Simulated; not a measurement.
Results at the PBE0-D4/def2-TZVP geometry: LUMO energy (ωB97M-V/def2-TZVPP) 1.80 eV; size of the dipole moment (ωB97M-V/def2-TZVPP) 1.42 D; HOMO energy (B3LYP/def2-TZVPP) -6.30 eV.

Each molecule was computed in one conformer, which needn't be the lowest.

(1) Which molecule gave them?
A. `C=C(Br)N[SiH3]`
B. `[SiH3]C1=CO[SiH2]1`
C. `BC#CF`
D. `[SiH3][InH][SbH][CH2]N([SiH3])[SiH3]`

Answers

(1) A. The others give `BC#CF`: -0.20, 0.61, -7.74; `[SiH3]C1=CO[SiH2]1`: 1.21, 0.44, -6.98; `[SiH3][InH][SbH][CH2]N([SiH3])[SiH3]`: 0.20, 2.12, -5.95.

B3LYP here is the variant with VWN-RPA as its local correlation; programs differ in this.

Wall times of runs on species here: PBE0-D4/def2-TZVP relaxation (4 runs), 11 s to 2.3 min each. They ran on 2 to 4 threads of AMD EPYC 7R13 or Arm Neoverse V1, plus one NVIDIA H100 GPU for one of the runs. Shared hosts and GPUs; development build.
